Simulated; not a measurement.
Reactions of CH₆O₃Si (`C[Si](O)(O)O`).

Computed with an electronic-structure code on PBE0-D4/def2-TZVP structures; ΔE is electronic, products minus reactants. CBS: MP2 limit from def2 TZ/QZ plus the TZ coupled-cluster correction, frozen cores. This one scheme is used for every species. Functionals use def2-TZVPP. Elements past krypton have def2 core potentials. For Br, Ge, Se, Te outer-core shells are correlated without core-valence functions, which leaves a few kJ/mol of doubt a bond. Scalar relativity is left out up to krypton. Each species was taken in one conformer, which may not be the lowest.

| reaction | PBE0-D4 (eV) | CCSD/CBS(def2) (eV) | CCSD(T)/CBS(def2) (eV) |
| --- | --- | --- | --- |
| `C[Si](O)(O)O` + `O[Si](F)(Cl)Br` → `C[Si](O)(O)Br` + `O[Si](O)(F)Cl` | -0.20 | -0.20 | -0.19 |
| `C[Si](O)(O)O` + `FC([SiH3])[TeH]` → `O[Si](O)(O)[TeH]` + `CC(F)[SiH3]` | -0.56 | -0.51 | -0.48 |
| `C[Si](O)(O)O` + `COCN` → `C[SiH](O)O` + `COC(N)O` | 1.53 | 1.62 | 1.60 |
| `C[Si](O)(O)O` + `CC[O][GeH]([F])[F]` → `CCO[Si](O)(O)O` + `[CH3][GeH]([F])[F]` | -0.76 | -0.81 | -0.79 |
| `C[Si](O)(O)O` + `O[SiH2]N[Si](O)(O)O` → `O[Si](O)(O)N[Si](O)(O)O` + `C[SiH2]O` | -0.08 | -0.05 | -0.05 |
| `C[Si](O)(O)O` + H₂ → `O[SiH](O)O` + CH₄ | -0.17 | -0.21 | -0.18 |
| `C[Si](O)(O)O` + `[CH2]1[NH][AlH]1` → `C[CH]1[NH][AlH]1` + `O[SiH](O)O` | 0.48 | 0.47 | 0.46 |
| `C[Si](O)(O)O` + `[SiH3]C[SeH]` → `O[Si](O)(O)[SeH]` + `CC[SiH3]` | -0.58 | -0.54 | -0.53 |
| `C[Si](O)(O)O` + `B[SeH]` → `B[Se]C` + `O[SiH](O)O` | 0.54 | 0.53 | 0.51 |
| `C[Si](O)(O)O` + `N[Si](O)(O)O` → `O[Si](O)(O)N[Si](O)(O)O` + CH₄ | -0.92 | -0.92 | -0.94 |

Largest T1 diagnostic: 0.015, for `[CH2]1[NH][AlH]1`.

Wall times of runs on species here (2 to 16 atoms): PBE0-D4/def2-TZVPP single point (27 runs), 0.05 to 17 s each on 2 to 4 threads, plus one NVIDIA H100 GPU for 4 of the runs; PBE0-D4/def2-TZVP vibrational analysis (21 runs), 0.15 s to 4.1 min each on 2 to 4 threads, plus one NVIDIA H100 GPU for 3 of the runs. They ran on various AMD EPYC, Arm Neoverse and Intel Xeon processors (where recorded). Some hosts and some GPUs were shared, and the program was a development build.
